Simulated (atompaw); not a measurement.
## plutonium PAW (atompaw): all-electron and pseudo phase curves

```json
{
  "Element": "plutonium (Pu)",
  "Generator": "atompaw 4.2.0.5",
  "Type": "PAW",
  "Functional": "PBE",
  "Relativity": "scalar-relativistic",
  "Frozen core": "[Xe] 4f14 5d10",
  "Valence charge": "16",
  "Reference configuration": "5f6 6s2 6p6 6d0 7s1.5 7p0 (charge +0.5)",
  "Partial waves": "6s (bound): rc 2.00 bohr; 7s (bound): rc 3.00 bohr; 6p (bound): rc 2.75 bohr; 7p (bound, empty): rc 3.00 bohr; 6d (bound, empty): rc 3.00 bohr; 6d channel at 3.65 Ry: rc 3.00 bohr; 5f (bound): rc 1.75 bohr; 5f channel at 1.9 Ry: rc 1.75 bohr",
  "Local potential": "vpsmatchnc scheme with l = 4 at -0.5 Ry, radius 2.30 bohr",
  "Core correction": "smooth core density matched at 2.35 bohr",
  "Augmentation charge": "sinc compensation charge, radius 2.30 bohr; PAW radius 3.00 bohr; waves and projectors: custom polynom vanderbiltortho"
}
```

The phase is arctan(r·u′/u) with u = r·R(r), unwrapped; energies in Ry, scanned from -6 to 5 Ry. A pole is an energy at which the radial function vanishes at the test radius. The pseudo phase is shifted by a multiple of π to meet the all-electron one at the reference energy, and phase errors are pseudo minus all-electron; the curves can meet again beyond the range given. Levels narrower than the energy grid can be missing from the lists of poles.

**Question.** For each channel, where are the poles, and over which energies does the pseudopotential scatter like the atom?

**Answer.**

```json
{"channel": "s", "radius (bohr)": "3.01", "reference energy (Ry)": "-0.46", "poles, all-electron": "-3.77, 2.18", "poles, pseudo": "-3.77, -3.46, 2.09", "unbroken range about the reference energy with phases within 0.05 rad": "-3.4 to 3.6", "phase error 1 Ry above the reference energy (rad)": "-0.001"}
{"channel": "p", "radius (bohr)": "3.01", "reference energy (Ry)": "-0.21", "poles, all-electron": "-1.65, 3.99", "poles, pseudo": "-1.65, 0.61, 4.37", "unbroken range about the reference energy with phases within 0.05 rad": "below 0.4", "phase error 1 Ry above the reference energy (rad)": "-2.821"}
{"channel": "d", "radius (bohr)": "3.01", "reference energy (Ry)": "-0.29", "poles, all-electron": "0.74", "poles, pseudo": "0.73", "unbroken range about the reference energy with phases within 0.05 rad": "the whole range", "phase error 1 Ry above the reference energy (rad)": "-0.002"}
{"channel": "f", "radius (bohr)": "3.01", "reference energy (Ry)": "-0.36", "poles, all-electron": "-0.26, 3.75", "poles, pseudo": "-0.26, 3.76", "unbroken range about the reference energy with phases within 0.05 rad": "the whole range", "phase error 1 Ry above the reference energy (rad)": "+0.000"}
```

Note: ghost state, extra bound levels that the all-electron valence spectrum of the same l lacks: s at -47.4 eV. A true bound ghost makes a file unfit for plane-wave use.

Phases in the f channel:

```tsv
E (Ry)	all-electron	pseudo
-6.00	1.439	1.439
-5.52	1.433	1.433
-5.04	1.427	1.427
-4.56	1.420	1.421
-4.08	1.412	1.412
-3.60	1.403	1.403
-3.12	1.391	1.391
-2.64	1.377	1.377
-2.16	1.359	1.359
-1.68	1.332	1.332
-1.20	1.289	1.289
-0.72	1.169	1.169
-0.24	-1.605	-1.605
0.24	-1.867	-1.867
0.72	-2.038	-2.038
1.20	-2.435	-2.435
1.68	-3.586	-3.586
2.16	-4.302	-4.302
2.64	-4.526	-4.526
3.12	-4.630	-4.630
3.60	-4.695	-4.695
4.08	-4.746	-4.745
4.56	-4.793	-4.792
```

The phases are scanned on a grid, which can step over a narrow ghost, so a range of agreement may be shorter than given.

Run time: the atompaw run behind this took 10 s on one thread (processor not recorded).
